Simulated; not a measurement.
The protactinium ion Pa62+, configuration [Ar] 3d10 4s1. Method: Dirac Kohn-Sham, LB94 model potential, spin-unpolarised, spherical densities, finite nucleus; Fermi nuclear charge, rms radius 5.6995 fm; computed with a radial shooting solver on a logarithmic mesh with Libxc functionals.

Radial electron density D(r) = 4 pi r^2 rho(r):

r (bohr)   D(r) (e/bohr)
0.0006217          11.25
0.000784           15.54
0.0009966          21.48
0.001267           29.35
0.001598           39.16
0.002031           51.87
0.002582           67.21
0.003256           84.12
0.00414            102.6
0.005221           119.4
0.006637           132.9
0.008437           139.3
0.01064            137.3
0.01353            129.0
0.01706            121.3
0.02169            123.1
0.02757            139.5
0.03477            161.1
0.0442             169.9
0.05618            153.7
0.07085            131.1
0.09007            130.4
0.1136             145.8
0.1444             134.3
0.1836             82.76
0.2315             34.40
0.2943             11.08
0.3741             3.285
0.4718            0.6147
0.5998           0.04071
0.7564         0.0008470

D(r) has 3 maxima, at r = 0.00892, 0.0428, 0.121 bohr, and minima at 0.0188, 0.0799 bohr, inside which lie 2.10, 11.07 electrons.

Cost: the calculation behind this took 0.09 s on one thread (processor not recorded).
